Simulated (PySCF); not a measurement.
Isomers of C5H10GeSi, mass 171.976 u with the commonest isotopes. Method: PBE0-D3(BJ)/def2-SVP geometry optimisation, gas phase in PySCF. One conformer each, none proved a minimum here; rigid rotors.

Question: Order these by rotational constant C, smallest first.
A. `[CH:1]#[C:2][C@H:3]([GeH3:4])[SiH2:5][CH:6]=[CH2:7]` with C2–C3–Si5–C6 -179°, C3–Si5–C6–C7 113°
B. `[CH:1]#[C:2]/[CH:3]=[CH:4]/[GeH2:5][CH2:6][SiH3:7]` with C3–C4–Ge5–C6 116°, C4–Ge5–C6–Si7 57°
C. `[CH2:1]=[CH:2][CH2:3][SiH2:4][C:5]#[C:6][GeH3:7]` with C1–C2–C3–Si4 110°, C2–C3–Si4–C5 55°
D. `[CH:1]#[C:2][Si@@H:3]([CH:4]=[CH2:5])[CH2:6][GeH3:7]` with C2–Si3–C4–C5 126°, C2–Si3–C6–Ge7 56°
E. `[CH:1]#[C:2]/[CH:3]=[CH:4]\[GeH2:5][CH2:6][SiH3:7]` with C3–C4–Ge5–C6 63°, C4–Ge5–C6–Si7 55°
F. `[CH2:1]=[C:2]([CH3:3])[SiH2:4][C:5]#[C:6][GeH3:7]` with C1–C2–Si4–C5 1°

Answer: F (370.7 MHz), C (381.0 MHz), B (534.3 MHz), D (587.0 MHz), A (646.2 MHz), E (821.1 MHz).

Question: Order these by dipole moment, largest first.
A. `[CH2:1]=[CH:2][CH2:3][SiH2:4][C:5]#[C:6][GeH3:7]` with C1–C2–C3–Si4 110°, C2–C3–Si4–C5 55°
B. `[CH:1]#[C:2]/[CH:3]=[CH:4]\[GeH2:5][CH2:6][SiH3:7]` with C3–C4–Ge5–C6 63°, C4–Ge5–C6–Si7 55°
C. `[CH:1]#[C:2][C@H:3]([GeH3:4])[SiH2:5][CH:6]=[CH2:7]` with C2–C3–Si5–C6 -179°, C3–Si5–C6–C7 113°
D. `[CH:1]#[C:2][Si@@H:3]([CH:4]=[CH2:5])[CH2:6][GeH3:7]` with C2–Si3–C4–C5 126°, C2–Si3–C6–Ge7 56°

Answer: C (1.24 D), D (1.07 D), B (0.67 D), A (0.54 D).

Question: Order these by rotational constant B, largest first.
A. `[CH2:1]=[C:2]([CH3:3])[SiH2:4][C:5]#[C:6][GeH3:7]` with C1–C2–Si4–C5 1°
B. `[CH:1]#[C:2][C@H:3]([GeH3:4])[SiH2:5][CH:6]=[CH2:7]` with C2–C3–Si5–C6 -179°, C3–Si5–C6–C7 113°
C. `[CH:1]#[C:2][Si@@H:3]([CH:4]=[CH2:5])[CH2:6][GeH3:7]` with C2–Si3–C4–C5 126°, C2–Si3–C6–Ge7 56°
D. `[CH:1]#[C:2]/[CH:3]=[CH:4]/[GeH2:5][CH2:6][SiH3:7]` with C3–C4–Ge5–C6 116°, C4–Ge5–C6–Si7 57°
E. `[CH:1]#[C:2]/[CH:3]=[CH:4]\[GeH2:5][CH2:6][SiH3:7]` with C3–C4–Ge5–C6 63°, C4–Ge5–C6–Si7 55°
F. `[CH2:1]=[CH:2][CH2:3][SiH2:4][C:5]#[C:6][GeH3:7]` with C1–C2–C3–Si4 110°, C2–C3–Si4–C5 55°

Answer: E (1021 MHz), B (939.6 MHz), C (771.6 MHz), D (657.2 MHz), F (423.6 MHz), A (398.1 MHz).

```json
{"SMILES": "C#C/C=[CH]\\[GeH2][CH2][SiH3]", "point group": "C1", "Ia (u·Å²)": "301.56", "Ib (u·Å²)": "494.83", "Ic (u·Å²)": "615.52", "κ": "-0.53", "μa (D)": "0.50", "μb (D)": "0.10", "μc (D)": "0.43"}
{"SMILES": "C=C(C)[SiH2]C#[C][GeH3]", "point group": "–", "Ia (u·Å²)": "109.04", "Ib (u·Å²)": "1269.56", "Ic (u·Å²)": "1363.16", "κ": "-0.99", "μa (D)": "0.11", "μb (D)": "0.66", "μc (D)": "0.01"}
{"SMILES": "C#C[Si@@H](C=C)[CH2][GeH3]", "point group": "C1", "Ia (u·Å²)": "259.80", "Ib (u·Å²)": "655.00", "Ic (u·Å²)": "860.95", "κ": "-0.73", "μa (D)": "0.57", "μb (D)": "0.51", "μc (D)": "0.75"}
{"SMILES": "C#C[C@H]([GeH3])[SiH2]C=C", "point group": "C1", "Ia (u·Å²)": "292.32", "Ib (u·Å²)": "537.88", "Ic (u·Å²)": "782.14", "κ": "-0.46", "μa (D)": "0.79", "μb (D)": "0.80", "μc (D)": "0.52"}
{"SMILES": "C=CC[SiH2]C#[C][GeH3]", "point group": "C1", "Ia (u·Å²)": "177.06", "Ib (u·Å²)": "1193.19", "Ic (u·Å²)": "1326.40", "κ": "-0.97", "μa (D)": "0.18", "μb (D)": "0.24", "μc (D)": "0.45"}
{"SMILES": "C#C/C=[CH]/[GeH2][CH2][SiH3]", "point group": "C1", "Ia (u·Å²)": "220.76", "Ib (u·Å²)": "768.99", "Ic (u·Å²)": "945.79", "κ": "-0.86", "μa (D)": "0.19", "μb (D)": "0.24", "μc (D)": "0.62"}
```

Run times: 6 timed runs behind this (PBE0-D3(BJ)/def2-SVP geometry optimisation; inputs of 17 atoms) needed 77 s to 4.5 min of wall time each (median 2.6 min), on one thread of Arm Neoverse N1 or Arm Neoverse V1 (where recorded). Some hosts were shared, so the times are rough.
